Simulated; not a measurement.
Start from `O=C(Cl)c1ccccc1` and change one atom or group to get `CS(=O)(=O)c1ccccc1`.

PBE0-D4/def2-TZVP geometries, multiplicity 1. Each molecule was computed in one conformer, which needn't be the lowest.

```tsv
property	`O=C(Cl)c1ccccc1`
HOMO energy (ωB97M-V/def2-TZVPP) / eV	-10.05
LUMO energy (PBE0/def2-TZVPP) / eV	-2.15
HOMO–LUMO gap (B3LYP/def2-TZVPP) / eV	5.42
LUMO energy (ωB97M-V/def2-TZVPP) / eV	-0.09
HOMO–LUMO gap (PBE/def2-TZVPP) / eV	3.88
size of the dipole moment (ωB97M-V/def2-TZVPP) / D	3.72
```

**Question.** What does the change do to each property? (Best estimate.)

**Answer.** Computed: 
```csv
property,`CS(=O)(=O)c1ccccc1`,shift
HOMO energy (ωB97M-V/def2-TZVPP) / eV,-10.06,-0.01
LUMO energy (PBE0/def2-TZVPP) / eV,-1.32,0.83
HOMO–LUMO gap (B3LYP/def2-TZVPP) / eV,6.24,0.82
LUMO energy (ωB97M-V/def2-TZVPP) / eV,0.67,0.76
HOMO–LUMO gap (PBE/def2-TZVPP) / eV,4.67,0.79
size of the dipole moment (ωB97M-V/def2-TZVPP) / D,4.91,1.19
```

Dipoles are sizes alone; their direction can turn.

B3LYP here is the variant with VWN-RPA as its local correlation; programs differ in this.

Positive LUMOs are unbound, so they and the gaps depend on the basis.

Wall times of runs on species here (14 to 18 atoms): PBE0-D4/def2-TZVPP single point (2 runs), 2.9 to 3.6 s each on one NVIDIA H100 GPU, with 2 to 4 threads; PBE0-D4/def2-TZVP vibrational analysis, 2.4 min on one NVIDIA H100 GPU, with 2 threads. The processor was AMD EPYC 7R13. The hosts and some GPUs were shared with other jobs. The program was a development build.
